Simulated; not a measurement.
Reactions of CH$_{5}$AlO$_{2}$ (`[CH3][Al]([OH])[OH]`).

Gas-phase electronic energies from the program, PBE0-D4/def2-TZVP geometries. CCSD(T)/CBS adds triple-zeta CCSD(T) − MP2 to the extrapolated MP2 energy (def2 sets, frozen cores). This one scheme is used for every species. For Se outer-core shells are correlated without core-valence functions, which leaves a few kJ/mol of doubt a bond. Scalar relativity is left out up to krypton. Each species was taken in one conformer, which may not be the lowest.

Question: Order these by ΔE at CCSD(T)/CBS, lowest first. (An estimate is asked.)
A. `[CH3][Al]([OH])[OH]` + CH₃OH → `C[O][Al]([CH3])[OH]` + H₂O
B. `[CH3][Al]([OH])[OH]` + `NC[SeH]` → `CNC[SeH]` + `[OH][AlH][OH]`
C. `[CH3][Al]([OH])[OH]` + `CC` → `C[CH2][Al]([CH3])[OH]` + H₂O
D. `[CH3][Al]([OH])[OH]` + H₂ → `[CH3][AlH][OH]` + H₂O
E. `[CH3][Al]([OH])[OH]` + NH₃ → `[NH2][Al]([OH])[OH]` + CH₄
F. `[CH3][Al]([OH])[OH]` + HCl → `[OH][Al]([OH])[Cl]` + CH₄
G. `[CH3][Al]([OH])[OH]` + NH₃ → `[CH3][Al]([NH2])[OH]` + H₂O

Answer: F (-162.8 kJ/mol), E (-87.8 kJ/mol), A (+1.5 kJ/mol), G (+47.0 kJ/mol), B (+72.5 kJ/mol), D (+120.6 kJ/mol), C (+153.7 kJ/mol).

Largest T1 diagnostic: 0.012, for `[OH][AlH][OH]`.

Wall-clock times of runs on species here (2 to 14 atoms): PBE0-D4/def2-TZVP relaxation (17 runs), 0.15 to 68 s each; PBE0-D4/def2-TZVP vibrational analysis (16 runs), 0.15 s to 2.3 min each. They ran on 2 to 4 threads of various AMD EPYC, Arm Neoverse and Intel Xeon processors (where recorded). Some hosts were shared, so the times are rough. The program was a development build.
